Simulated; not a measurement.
Results of a calculation; reference values are marked as such.
The thallium ion Tl3+, 78 electrons, occupied as [Xe] 4f14 5d8 5f2 (not the ground configuration). Code: a radial shooting solver on a logarithmic mesh with Libxc functionals. Model: Dirac Kohn-Sham, LDA (Slater exchange, Perdew-Zunger correlation), spin-unpolarised, spherical densities, finite nucleus; open shells fill j = l - 1/2 first; Fermi nuclear charge, rms radius 5.4759 fm.

Unscreened Slater integrals over Kohn-Sham orbitals (cm^-1). Large and small components are both included. Empty in this configuration: 5f7/2.

integral,value
"F0(5f5/2,5f5/2)",63930
"F2(5f5/2,5f5/2)",31976
"F4(5f5/2,5f5/2)",20495
"F0(5f5/2,5d5/2)",82267
"F2(5f5/2,5d5/2)",26831
"F4(5f5/2,5d5/2)",14459
"G1(5f5/2,5d5/2)",23953
"G3(5f5/2,5d5/2)",14291
"G5(5f5/2,5d5/2)",9984.7
"F0(5f5/2,5d3/2)",82536
"F2(5f5/2,5d3/2)",26078
"G1(5f5/2,5d3/2)",22579
"G3(5f5/2,5d3/2)",13483
"F0(5f5/2,5p3/2)",84071
"F2(5f5/2,5p3/2)",20828
"G2(5f5/2,5p3/2)",9981.8
"G4(5f5/2,5p3/2)",6672.1
"F0(5f5/2,5f7/2)",63667
"F2(5f5/2,5f7/2)",31884
"F4(5f5/2,5f7/2)",20446
"G2(5f5/2,5f7/2)",31879
"G4(5f5/2,5f7/2)",20443
"G6(5f5/2,5f7/2)",14843
"F0(5d5/2,5d5/2)",152750
"F2(5d5/2,5d5/2)",80457
"F4(5d5/2,5d5/2)",53925
"F0(5d5/2,5d3/2)",154980
"F2(5d5/2,5d3/2)",81553
"G2(5d5/2,5d3/2)",81426
"G4(5d5/2,5d3/2)",54593
"F0(5d5/2,5p3/2)",169120
"F2(5d5/2,5p3/2)",86400
"G1(5d5/2,5p3/2)",106290
"G3(5d5/2,5p3/2)",66261
"F0(5d5/2,5f7/2)",81580
"F2(5d5/2,5f7/2)",26303
"F4(5d5/2,5f7/2)",14090
"G1(5d5/2,5f7/2)",23157
"G3(5d5/2,5f7/2)",13825
"G5(5d5/2,5f7/2)",9662.7
"F0(5d3/2,5d3/2)",157330
"F2(5d3/2,5d3/2)",82843
"F0(5d3/2,5p3/2)",172330
"F2(5d3/2,5p3/2)",88991
"G1(5d3/2,5p3/2)",110980
"G3(5d3/2,5p3/2)",69205
"F0(5d3/2,5f7/2)",81838
"F2(5d3/2,5f7/2)",25548
"G3(5d3/2,5f7/2)",13016
"G5(5d3/2,5f7/2)",9104.5
"F0(5p3/2,5p3/2)",193380
"F2(5p3/2,5p3/2)",104340
"F0(5p3/2,5f7/2)",83311
"F2(5p3/2,5f7/2)",20314
"G2(5p3/2,5f7/2)",9502.9
"G4(5p3/2,5f7/2)",6357.8
"F0(5f7/2,5f7/2)",63408
"F2(5f7/2,5f7/2)",31798
"F4(5f7/2,5f7/2)",20401
"F6(5f7/2,5f7/2)",14816

Cost: the calculation behind this took 0.23 s of wall time on one thread (processor not recorded).
